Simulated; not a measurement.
Es41+, 58 electrons, occupied as [Kr] 4d10 4f12. Method: scalar-relativistic Kohn-Sham, exchange-only LDA, spin-polarised, spherical densities, point nucleus; open shells are filled with parallel spins first (spin-orbit coupling, left out, can overturn this in heavy ions); computed with a radial shooting solver on a logarithmic mesh with Libxc functionals.

Unscreened Slater integrals over Kohn-Sham orbitals (eV). They are taken over the spin-up orbitals.

| integral | value |
|---|---|
| F0(4f,4f) | 84.772 |
| F2(4f,4f) | 44.857 |
| F4(4f,4f) | 29.258 |
| F6(4f,4f) | 21.401 |
| F0(4f,4d) | 81.272 |
| F2(4f,4d) | 40.521 |
| F4(4f,4d) | 26.309 |
| G1(4f,4d) | 42.424 |
| G3(4f,4d) | 28.963 |
| G5(4f,4d) | 21.185 |
| F0(4f,4p) | 82.057 |
| F2(4f,4p) | 41.513 |
| G2(4f,4p) | 33.671 |
| G4(4f,4p) | 24.489 |
| F0(4d,4d) | 79.446 |
| F2(4d,4d) | 40.512 |
| F4(4d,4d) | 27.486 |
| F0(4d,4p) | 80.077 |
| F2(4d,4p) | 41.063 |
| G1(4d,4p) | 51.496 |
| G3(4d,4p) | 32.783 |
| F0(4p,4p) | 80.915 |
| F2(4p,4p) | 42.132 |

Derived for the open shells (J is the average intra-shell exchange parameter used in DFT+U). 4f: F4/F2 = 0.652, F6/F2 = 0.477, J = (286 F2 + 195 F4 + 250 F6)/6435 = 3.712 eV.

The run behind this took 0.24 s of wall time on one thread (processor not recorded).
